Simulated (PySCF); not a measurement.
Intended: CH$_{3}$AlBrF (SMILES [CH3][Al]([F])[Br]), singlet, geometry from GFN2-xTB (such geometries of metal compounds can be far from the true shape), HF/6-31G, IEF-PCM(water) in PySCF.

The PySCF input:
```python
from pyscf import gto, scf, solvent

mol = gto.M(
    atom='''
Al    0.34736365    0.47385183   -0.73721874
F     1.98756591    0.49596814   -0.91870092
Br   -0.40355790   -0.68029317    1.04978400
C    -0.83961951    1.40214747   -2.01233607
H    -1.44988680    2.16601824   -1.52464682
H    -1.53802853    0.71642968   -2.49790942
H    -0.25366174    1.89114137   -2.79371542
''',
    basis='6-31g',
    verbose=4,
)

mf = scf.RHF(mol)
mf = mf.PCM()
mf.with_solvent.method = 'IEF-PCM'
mf.with_solvent.eps = 1.78
mf.kernel()
```

It wrote (shortened):

```
PySCF version 2.14.0

[INPUT] verbose = 4
[INPUT] num. atoms = 7
[INPUT] num. electrons = 66
[INPUT] charge = 0
[INPUT] spin (= nelec alpha-beta = 2S) = 0
[INPUT] symmetry False subgroup None
[INPUT] Mole.unit = angstrom
[INPUT] Symbol           X                Y                Z      unit          X                Y                Z       unit  Magmom
[INPUT]  1 Al     0.347363650000   0.473851830000  -0.737218740000 AA    0.656422164129   0.895450182324  -1.393141512497 Bohr   0.0
[INPUT]  2 F      1.987565910000   0.495968140000  -0.918700920000 AA    3.755955224422   0.937243951110  -1.736093129186 Bohr   0.0
[INPUT]  3 Br    -0.403557900000  -0.680293170000   1.049784000000 AA   -0.762613906405  -1.285567775712   1.983804249950 Bohr   0.0
[INPUT]  4 C     -0.839619510000   1.402147470000  -2.012336070000 AA   -1.586650922742   2.649674704552  -3.802764042884 Bohr   0.0
[INPUT]  5 H     -1.449886800000   2.166018240000  -1.524646820000 AA   -2.739888963622   4.093181254412  -2.881164926489 Bohr   0.0
[INPUT]  6 H     -1.538028530000   0.716429680000  -2.497909420000 AA   -2.906452693467   1.353855882710  -4.720364687771 Bohr   0.0
[INPUT]  7 H     -0.253661740000   1.891141370000  -2.793715420000 AA   -0.479351216881   3.573739252135  -5.279357013774 Bohr   0.0

nuclear repulsion = 289.15985335545
number of shells = 34
number of NR pGTOs = 192
number of NR cGTOs = 64
basis = 6-31g
ecp = {}

******** <class 'pyscf.solvent._attach_solvent.PCMRHF'> ********
method = PCMRHF
initial guess = minao
damping factor = 0
level_shift factor = 0
DIIS = <class 'pyscf.scf.diis.CDIIS'>
diis_start_cycle = 1
diis_space = 8
diis_damp = 0
SCF conv_tol = 1e-09
SCF conv_tol_grad = None
SCF max_cycles = 50
direct_scf = True
direct_scf_tol = 1e-13
******** <class 'pyscf.solvent.pcm.PCM'> (In testing) ********

WARN: PCM is an experimental feature. It is still in testing.
Features and APIs may be changed in the future.

lebedev_order = 29 (302 grids per sphere)
eps = 1.78
frozen = False
Set gradient conv threshold to 3.16228e-05
Initial guess from minao.
PCM E_diel = -0.00033825916214516
Solvent Energy = -0.00033825916214516
init E= -2952.06166017297
  HOMO = -0.339112142595588  LUMO = 0.00650310541059707  gap/eV = 9.40467
PCM E_diel = -0.00948313998474214
Solvent Energy = -0.00948313998474214
cycle= 1 E= -2953.03426400112  delta_E= -0.973  |g|= 0.546  |ddm|= 2.14
  HOMO = -0.405850138672396  LUMO = 0.0616520091107624  gap/eV = 12.72138
PCM E_diel = -0.00594253968140942
Solvent Energy = -0.00594253968140942
cycle= 2 E= -2953.08391159711  delta_E= -0.0496  |g|= 0.338  |ddm|= 0.785
  HOMO = -0.419883456641811  LUMO = 0.0658881943173482  gap/eV = 13.21852
PCM E_diel = -0.00664153019086732
Solvent Energy = -0.00664153019086732
cycle= 3 E= -2953.10130475638  delta_E= -0.0174  |g|= 0.031  |ddm|= 0.218
  HOMO = -0.423698846413532  LUMO = 0.0708862882516135  gap/eV = 13.45835
PCM E_diel = -0.0066518918039888
Solvent Energy = -0.0066518918039888
cycle= 4 E= -2953.10181838297  delta_E= -0.000514  |g|= 0.0107  |ddm|= 0.0683
  HOMO = -0.422150004633062  LUMO = 0.0705532791834802  gap/eV = 13.40714
PCM E_diel = -0.00663967440276355
Solvent Energy = -0.00663967440276355
cycle= 5 E= -2953.10185127121  delta_E= -3.29e-05  |g|= 0.00263  |ddm|= 0.0164
  HOMO = -0.422205528531976  LUMO = 0.0702988894147802  gap/eV = 13.40173
PCM E_diel = -0.00663522739964293
Solvent Energy = -0.00663522739964293
cycle= 6 E= -2953.1018555152  delta_E= -4.24e-06  |g|= 0.000736  |ddm|= 0.0063
  HOMO = -0.422434505889004  LUMO = 0.0702667471371043  gap/eV = 13.40708
PCM E_diel = -0.0066334101908227
Solvent Energy = -0.0066334101908227
cycle= 7 E= -2953.10185605692  delta_E= -5.42e-07  |g|= 0.0002  |ddm|= 0.00243
  HOMO = -0.422408943200691  LUMO = 0.0702736797717893  gap/eV = 13.40658
PCM E_diel = -0.00663173170842737
Solvent Energy = -0.00663173170842737
cycle= 8 E= -2953.10185609186  delta_E= -3.49e-08  |g|= 4.07e-05  |ddm|= 0.00064
  HOMO = -0.422418706839238  LUMO = 0.0702710193961593  gap/eV = 13.40677
PCM E_diel = -0.00663151590291225
Solvent Energy = -0.00663151590291225
cycle= 9 E= -2953.10185609272  delta_E= -8.62e-10  |g|= 1.29e-05  |ddm|= 9.35e-05
  HOMO = -0.422419314217911  LUMO = 0.0702713374041481  gap/eV = 13.40680
PCM E_diel = -0.00663150494988952
Solvent Energy = -0.00663150494988952
Extra cycle  E= -2953.10185609278  delta_E= -5.64e-11  |g|= 5.57e-06  |ddm|= 1.98e-05
converged SCF energy = -2953.10185609278
```

Question: Diagnose this run.

Answer: The optical dielectric constant of water was typed for the static one. The run ends without an error, but with the wrong result: -2953.10186 Eh against -2953.11493 Eh for the correct input (8.20 kcal/mol). Mend: 78.3553.
```diff
 mf.with_solvent.method = 'IEF-PCM'
-mf.with_solvent.eps = 1.78
+mf.with_solvent.eps = 78.3553
 mf.kernel()
```
